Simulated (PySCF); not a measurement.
## PBE0 beside CCSD(T) along the halogens: bonds to Bi

PBE0 and CCSD(T) in PySCF with def2-SVP on every atom (core potentials on Bi, At), for the lowest determinant that a PBE0 search found; no spin–orbit coupling.

| molecule | state (unpaired electrons) | PBE0 Re (Å) | PBE0 ωe (cm⁻¹) | PBE0 De (eV) | CCSD(T) Re (Å) | CCSD(T) ωe (cm⁻¹) | CCSD(T) De (eV) |
| --- | --- | --- | --- | --- | --- | --- | --- |
| BiF | triplet (π ↑↑) | 2.046 | 574 | 3.54 | 2.055 | 564 | 3.03 |
| BiCl | triplet (π ↑↑) | 2.469 | 342 | 2.93 | ? | ? | ? |
| BiBr | triplet (π ↑↑) | 2.607 | 228 | 2.65 | 2.640 | 220 | 2.09 |
| BiAt | triplet (π ↑↑) | 2.881 | 148 | 2.08 | 2.937 | 140 | 1.57 |

Estimate the CCSD(T) values of BiCl by adding the mean shift from PBE0 to CCSD(T) of the other rows, and compare with the calculation.

The mean shifts are +3.3 pm, -9 cm⁻¹ and -0.53 eV, which give 2.502 Å, 333 cm⁻¹ and 2.40 eV. CCSD(T)/def2-SVP gives Re = 2.490 Å, ωe = 332 cm⁻¹, De = 2.28 eV.

What are the mean differences of PBE0 from CCSD(T) over the whole series?

Re -3.0 pm, ωe +9 cm⁻¹, De +0.56 eV.

In a basis of this size CCSD(T) is itself not converged; it tends to give bonds that are too long and too weak.

Correlated steps freeze the inner cores (5 to 13 orbitals); shallow outer-core shells are correlated. Correlated levels converge slowly with the basis: in double zeta they bind strong bonds too weakly, by up to about 1 eV, and carry superposition errors of some tenths. Spin–orbit coupling is left out, which matters for elements this heavy, above all for dissociation energies. States were picked by a PBE0 search and need not be the measured ground states.
